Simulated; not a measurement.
# Molecular dynamics of CH6F2OSi2

The input (input.yaml):

```yaml
crystal:
  periodic: [false, false, false]
  atoms:
    - { symbol: Si, position_ang: [-0.4584, -0.068042, 0.29636] }
    - { symbol: C, position_ang: [0.346745, -0.016238, 1.99994] }
    - { symbol: H, position_ang: [-0.406652, -0.130588, 2.79712] }
    - { symbol: H, position_ang: [1.089539, -0.822336, 2.119509] }
    - { symbol: H, position_ang: [0.862026, 0.945211, 2.161565] }
    - { symbol: F, position_ang: [0.664504, -0.095361, -0.911779] }
    - { symbol: O, position_ang: [-1.430583, 1.328245, 0.167687] }
    - { symbol: Si, position_ang: [-2.366974, 1.474497, -1.266463] }
    - { symbol: H, position_ang: [-3.38949, 0.432487, -1.38242] }
    - { symbol: H, position_ang: [-3.026192, 2.770238, -1.178675] }
    - { symbol: H, position_ang: [-1.557501, 1.435769, -2.486437] }
    - { symbol: F, position_ang: [-1.369122, -1.426983, 0.080493] }
basis:
  gaussian: { orbitals: STO-3G }
hamiltonian:
  xc: pbe
md:
  timestep: 0.5
  n_steps: 150
  ensemble: nve_milne
  temperature: 100.0
  initial_velocities: maxwell_boltzmann
  seed: 450484
```

Launched with:

```bash
$ dft run input.yaml --threads 1 --pin off --max-ram 2048MiB --backend cpu --events-out ev --progress --plain --runs-dir out
```

It starts from a relaxed structure.

Output, in part (one step line in 3, the closing report, with atoms numbered from 0):

```
md step     0: t =     0.00 fs  T =   100.0 K  F+E_penalty+E_count = -24052.71722248 eV  E_kin = 0.129260 eV  conserved = -24052.58796248 eV  (24 SCF iters)
md step     3: t =     1.50 fs  T =    85.0 K  F+E_penalty+E_count = -24052.69784781 eV  E_kin = 0.109865 eV  conserved = -24052.58798233 eV  (21 SCF iters)
md step     6: t =     3.00 fs  T =    67.4 K  F+E_penalty+E_count = -24052.67511391 eV  E_kin = 0.087145 eV  conserved = -24052.58796938 eV  (22 SCF iters)
md step     9: t =     4.50 fs  T =    64.2 K  F+E_penalty+E_count = -24052.67093974 eV  E_kin = 0.082986 eV  conserved = -24052.58795375 eV  (21 SCF iters)
md step    12: t =     6.00 fs  T =    52.1 K  F+E_penalty+E_count = -24052.65527137 eV  E_kin = 0.067318 eV  conserved = -24052.58795320 eV  (21 SCF iters)
md step    15: t =     7.50 fs  T =    37.7 K  F+E_penalty+E_count = -24052.63671589 eV  E_kin = 0.048751 eV  conserved = -24052.58796525 eV  (21 SCF iters)
md step    18: t =     9.00 fs  T =    38.1 K  F+E_penalty+E_count = -24052.63728434 eV  E_kin = 0.049307 eV  conserved = -24052.58797695 eV  (21 SCF iters)
md step    21: t =    10.50 fs  T =    40.9 K  F+E_penalty+E_count = -24052.64083487 eV  E_kin = 0.052853 eV  conserved = -24052.58798138 eV  (20 SCF iters)
md step    24: t =    12.00 fs  T =    43.5 K  F+E_penalty+E_count = -24052.64425624 eV  E_kin = 0.056280 eV  conserved = -24052.58797670 eV  (21 SCF iters)
md step    27: t =    13.50 fs  T =    56.3 K  F+E_penalty+E_count = -24052.66067689 eV  E_kin = 0.072714 eV  conserved = -24052.58796312 eV  (21 SCF iters)
md step    30: t =    15.00 fs  T =    58.8 K  F+E_penalty+E_count = -24052.66393376 eV  E_kin = 0.075978 eV  conserved = -24052.58795601 eV  (21 SCF iters)
md step    33: t =    16.50 fs  T =    51.7 K  F+E_penalty+E_count = -24052.65474762 eV  E_kin = 0.066785 eV  conserved = -24052.58796296 eV  (21 SCF iters)
md step    36: t =    18.00 fs  T =    61.3 K  F+E_penalty+E_count = -24052.66715408 eV  E_kin = 0.079183 eV  conserved = -24052.58797123 eV  (20 SCF iters)
md step    39: t =    19.50 fs  T =    71.9 K  F+E_penalty+E_count = -24052.68096824 eV  E_kin = 0.092992 eV  conserved = -24052.58797588 eV  (21 SCF iters)
md step    42: t =    21.00 fs  T =    59.7 K  F+E_penalty+E_count = -24052.66510965 eV  E_kin = 0.077134 eV  conserved = -24052.58797607 eV  (22 SCF iters)
md step    45: t =    22.50 fs  T =    50.5 K  F+E_penalty+E_count = -24052.65319163 eV  E_kin = 0.065223 eV  conserved = -24052.58796899 eV  (21 SCF iters)
md step    48: t =    24.00 fs  T =    58.9 K  F+E_penalty+E_count = -24052.66410917 eV  E_kin = 0.076150 eV  conserved = -24052.58795927 eV  (21 SCF iters)
md step    51: t =    25.50 fs  T =    59.7 K  F+E_penalty+E_count = -24052.66511750 eV  E_kin = 0.077156 eV  conserved = -24052.58796140 eV  (21 SCF iters)
md step    54: t =    27.00 fs  T =    56.0 K  F+E_penalty+E_count = -24052.66037381 eV  E_kin = 0.072402 eV  conserved = -24052.58797133 eV  (21 SCF iters)
md step    57: t =    28.50 fs  T =    61.8 K  F+E_penalty+E_count = -24052.66790227 eV  E_kin = 0.079925 eV  conserved = -24052.58797758 eV  (21 SCF iters)
md step    60: t =    30.00 fs  T =    64.9 K  F+E_penalty+E_count = -24052.67189117 eV  E_kin = 0.083914 eV  conserved = -24052.58797767 eV  (21 SCF iters)
md step    63: t =    31.50 fs  T =    62.3 K  F+E_penalty+E_count = -24052.66843912 eV  E_kin = 0.080467 eV  conserved = -24052.58797224 eV  (21 SCF iters)
md step    66: t =    33.00 fs  T =    64.1 K  F+E_penalty+E_count = -24052.67079788 eV  E_kin = 0.082836 eV  conserved = -24052.58796235 eV  (21 SCF iters)
md step    69: t =    34.50 fs  T =    55.7 K  F+E_penalty+E_count = -24052.66000456 eV  E_kin = 0.072046 eV  conserved = -24052.58795848 eV  (20 SCF iters)
md step    72: t =    36.00 fs  T =    39.1 K  F+E_penalty+E_count = -24052.63848181 eV  E_kin = 0.050516 eV  conserved = -24052.58796611 eV  (21 SCF iters)
md step    75: t =    37.50 fs  T =    40.0 K  F+E_penalty+E_count = -24052.63972631 eV  E_kin = 0.051752 eV  conserved = -24052.58797443 eV  (21 SCF iters)
md step    78: t =    39.00 fs  T =    47.4 K  F+E_penalty+E_count = -24052.64927687 eV  E_kin = 0.061299 eV  conserved = -24052.58797832 eV  (21 SCF iters)
md step    81: t =    40.50 fs  T =    40.5 K  F+E_penalty+E_count = -24052.64028547 eV  E_kin = 0.052307 eV  conserved = -24052.58797876 eV  (21 SCF iters)
md step    84: t =    42.00 fs  T =    39.9 K  F+E_penalty+E_count = -24052.63949595 eV  E_kin = 0.051523 eV  conserved = -24052.58797338 eV  (21 SCF iters)
md step    87: t =    43.50 fs  T =    56.0 K  F+E_penalty+E_count = -24052.66028825 eV  E_kin = 0.072324 eV  conserved = -24052.58796383 eV  (21 SCF iters)
md step    90: t =    45.00 fs  T =    61.2 K  F+E_penalty+E_count = -24052.66710119 eV  E_kin = 0.079140 eV  conserved = -24052.58796138 eV  (21 SCF iters)
md step    93: t =    46.50 fs  T =    56.7 K  F+E_penalty+E_count = -24052.66129794 eV  E_kin = 0.073333 eV  conserved = -24052.58796528 eV  (21 SCF iters)
md step    96: t =    48.00 fs  T =    57.9 K  F+E_penalty+E_count = -24052.66276468 eV  E_kin = 0.074796 eV  conserved = -24052.58796819 eV  (20 SCF iters)
md step    99: t =    49.50 fs  T =    54.7 K  F+E_penalty+E_count = -24052.65872069 eV  E_kin = 0.070750 eV  conserved = -24052.58797105 eV  (21 SCF iters)
md step   102: t =    51.00 fs  T =    47.8 K  F+E_penalty+E_count = -24052.64980400 eV  E_kin = 0.061831 eV  conserved = -24052.58797350 eV  (21 SCF iters)
md step   105: t =    52.50 fs  T =    50.6 K  F+E_penalty+E_count = -24052.65339066 eV  E_kin = 0.065420 eV  conserved = -24052.58797075 eV  (21 SCF iters)
md step   108: t =    54.00 fs  T =    49.2 K  F+E_penalty+E_count = -24052.65162800 eV  E_kin = 0.063660 eV  conserved = -24052.58796809 eV  (20 SCF iters)
md step   111: t =    55.50 fs  T =    42.8 K  F+E_penalty+E_count = -24052.64334704 eV  E_kin = 0.055378 eV  conserved = -24052.58796909 eV  (20 SCF iters)
md step   114: t =    57.00 fs  T =    54.4 K  F+E_penalty+E_count = -24052.65827556 eV  E_kin = 0.070308 eV  conserved = -24052.58796718 eV  (21 SCF iters)
md step   117: t =    58.50 fs  T =    67.7 K  F+E_penalty+E_count = -24052.67553658 eV  E_kin = 0.087571 eV  conserved = -24052.58796521 eV  (22 SCF iters)
md step   120: t =    60.00 fs  T =    61.6 K  F+E_penalty+E_count = -24052.66758581 eV  E_kin = 0.079617 eV  conserved = -24052.58796856 eV  (21 SCF iters)
md step   123: t =    61.50 fs  T =    56.8 K  F+E_penalty+E_count = -24052.66140934 eV  E_kin = 0.073436 eV  conserved = -24052.58797288 eV  (21 SCF iters)
md step   126: t =    63.00 fs  T =    62.2 K  F+E_penalty+E_count = -24052.66833591 eV  E_kin = 0.080363 eV  conserved = -24052.58797338 eV  (20 SCF iters)
md step   129: t =    64.50 fs  T =    56.0 K  F+E_penalty+E_count = -24052.66031276 eV  E_kin = 0.072339 eV  conserved = -24052.58797398 eV  (21 SCF iters)
md step   132: t =    66.00 fs  T =    45.3 K  F+E_penalty+E_count = -24052.64654345 eV  E_kin = 0.058571 eV  conserved = -24052.58797220 eV  (21 SCF iters)
md step   135: t =    67.50 fs  T =    43.3 K  F+E_penalty+E_count = -24052.64399702 eV  E_kin = 0.056031 eV  conserved = -24052.58796628 eV  (20 SCF iters)
md step   138: t =    69.00 fs  T =    38.2 K  F+E_penalty+E_count = -24052.63734306 eV  E_kin = 0.049379 eV  conserved = -24052.58796434 eV  (20 SCF iters)
md step   141: t =    70.50 fs  T =    33.4 K  F+E_penalty+E_count = -24052.63116403 eV  E_kin = 0.043196 eV  conserved = -24052.58796793 eV  (21 SCF iters)
md step   144: t =    72.00 fs  T =    41.1 K  F+E_penalty+E_count = -24052.64112071 eV  E_kin = 0.053149 eV  conserved = -24052.58797155 eV  (21 SCF iters)
md step   147: t =    73.50 fs  T =    45.1 K  F+E_penalty+E_count = -24052.64630598 eV  E_kin = 0.058333 eV  conserved = -24052.58797260 eV  (21 SCF iters)
md step   150: t =    75.00 fs  T =    41.4 K  F+E_penalty+E_count = -24052.64154864 eV  E_kin = 0.053576 eV  conserved = -24052.58797236 eV  (24 SCF iters)
Total energy: -24052.64157270 eV, -883.9182743308 hartree
Atom 0 at    -0.466607    -0.050347     0.307472 Å, force     0.679761    -0.859037    -0.142194 eV/Å
Atom 1 at     0.376887    -0.036208     1.994176 Å, force    -1.221767    -0.116298     0.097582 eV/Å
Atom 2 at    -0.350326     0.282905     2.778933 Å, force     0.490868    -0.045281    -0.317805 eV/Å
Atom 3 at     0.745275    -1.032765     2.265541 Å, force     0.125289    -0.175881     0.028631 eV/Å
Atom 4 at     1.212771     0.652204     1.963906 Å, force     0.591984     0.494554     0.235003 eV/Å
Atom 5 at     0.649052    -0.082239    -0.916066 Å, force    -0.128618     0.004470     0.124497 eV/Å
Atom 6 at    -1.435461     1.307542     0.159337 Å, force    -0.083161     0.499362     0.246172 eV/Å
Atom 7 at    -2.344185     1.449054    -1.270030 Å, force    -0.134777     0.433295    -0.789314 eV/Å
Atom 8 at    -2.986775     0.201606    -1.708577 Å, force     0.050645     0.139408     0.089163 eV/Å
Atom 9 at    -3.342491     2.444272    -0.922884 Å, force    -0.237826     0.006348    -0.094985 eV/Å
Atom 10 at    -1.587023     1.993581    -2.430999 Å, force    -0.136399    -0.300278     0.499811 eV/Å
Atom 11 at    -1.396526    -1.393871     0.088798 Å, force     0.003999    -0.080663     0.023438 eV/Å
Dipole moment:     0.041981    -0.029507     0.079360 e Å
```

The run went to its last step. The conserved energy stayed within 0.0035 meV per atom of its start (net change -0.00083 meV per atom), so the integration is sound. Over the second half the temperature averaged 0.50 of the 100 K drawn at the start: a run that starts near a minimum puts about half its kinetic energy into the potential. A run of 0.075 ps of so small a system gives no equilibrium averages. Limits of this set-up: minimal basis.

The same pairs are bonded in the first frame and the last. Pairs count as bonded within 1.25 times the sum of covalent radii (0.12 Å more for H–H).

Last frame:

```xyz
12
Properties=species:S:1:pos:R:3
Si -0.467 -0.050 0.307
C 0.377 -0.036 1.994
H -0.350 0.283 2.779
H 0.745 -1.033 2.265
H 1.213 0.652 1.964
F 0.649 -0.082 -0.916
O -1.435 1.308 0.159
Si -2.344 1.449 -1.270
H -2.987 0.202 -1.709
H -3.342 2.444 -0.923
H -1.587 1.994 -2.431
F -1.397 -1.394 0.089
```

Run time: 7.3 min on 1 thread of Arm Neoverse V1 (shared host), peak memory 0.098 GiB.
